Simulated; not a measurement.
Harmonic frequencies (cm⁻¹) at PBE0-D4/def2-TZVP from the program: 16, 74, 101, 113, 118, 307, 336, 398, 488, 518, 589, 620, 628, 648, 852, 922, 930, 932, 936, 953, 1947, 2212, 2217, 2221, 2234, 2237, 2243.

Each molecule was computed in one conformer, which needn't be the lowest.

Question: Which molecule is it?
A. `O=C/C=[CH]/[AlH2]`
B. `[SiH3][SiH]1B[SiH2]1`
C. `[SiH3][S][SbH][SiH3]`
D. `B/C=C(\C)S`

Answer: C.

Wall times of runs on species here: PBE0-D4/def2-TZVP vibrational analysis (4 runs), 2.8 to 5.6 min each. They ran on 2 to 4 threads of AMD EPYC 7B13 or Arm Neoverse V2 (where recorded). Some shared hosts; development build.
